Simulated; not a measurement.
Neutral moscovium, 115 electrons, occupied as [Rn] 5f14 6d10 7s2 7p3 (a chosen configuration; the ground configuration is not known).

Method: Dirac Kohn-Sham, exchange-only LDA, spin-unpolarised, spherical densities, point nucleus; open shells are shared between the two j in proportion to 2j + 1; computed with a radial shooting solver on a logarithmic mesh with Libxc functionals.

Energy parts (Ry):
total: -102368.6284
kinetic: 156464.9792
electron-nucleus: -293392.7846
Hartree: 35977.1582
exchange: -1417.9811

Orbitals (lengths in bohr, moments of r in powers of bohr):
\begin{tabular}{lrrr}
orbital & occ. & eigenvalue (Ry) & <r^4> \\ \hline
1s1/2 & 2 & -15290.67 & 5.059e-08 \\
2s1/2 & 2 & -3151.829 & 5.946e-06 \\
2p1/2 & 2 & -3052.593 & 3.095e-06 \\
2p3/2 & 4 & -2115.888 & 0.00001040 \\
3s1/2 & 2 & -849.0680 & 0.0002179 \\
3p1/2 & 2 & -805.8597 & 0.0001767 \\
3p3/2 & 4 & -578.0042 & 0.0004222 \\
3d3/2 & 4 & -519.4327 & 0.0002522 \\
3d5/2 & 6 & -482.3011 & 0.0003117 \\
4s1/2 & 2 & -245.9022 & 0.004098 \\
4p1/2 & 2 & -225.6613 & 0.003965 \\
4p3/2 & 4 & -160.1314 & 0.008352 \\
4d3/2 & 4 & -131.4851 & 0.007820 \\
4d5/2 & 6 & -121.3494 & 0.009285 \\
4f5/2 & 6 & -83.80587 & 0.007423 \\
4f7/2 & 8 & -80.79658 & 0.008037 \\
5s1/2 & 2 & -65.79036 & 0.05809 \\
5p1/2 & 2 & -56.83253 & 0.06347 \\
5p3/2 & 4 & -37.61684 & 0.1320 \\
5d3/2 & 4 & -25.42120 & 0.1700 \\
5d5/2 & 6 & -22.78941 & 0.2034 \\
6s1/2 & 2 & -12.93109 & 0.9401 \\
6p1/2 & 2 & -9.63084 & 1.230 \\
5f5/2 & 6 & -8.27286 & 0.3911 \\
5f7/2 & 8 & -7.68987 & 0.4306 \\
6p3/2 & 4 & -5.34798 & 3.017 \\
6d3/2 & 4 & -1.69207 & 8.638 \\
6d5/2 & 6 & -1.32975 & 11.83 \\
7s1/2 & 2 & -1.28914 & 34.24 \\
7p1/2 & 1 & -0.56760 & 87.61 \\
7p3/2 & 2 & -0.19263 & 477.4 \\
\end{tabular}

The highest occupied level is 7p3/2 at -2.621 eV. The density falls to 0.001 e/bohr^3 at r = 4.96 bohr. Summed over all electrons, <r^2> = 99.21 bohr^2, which gives a Langevin (diamagnetic) susceptibility term of -78.6 x 10^-6 cm^3/mol.

Time and hardware: the calculation behind this took 0.29 s of wall time on one thread (processor not recorded).
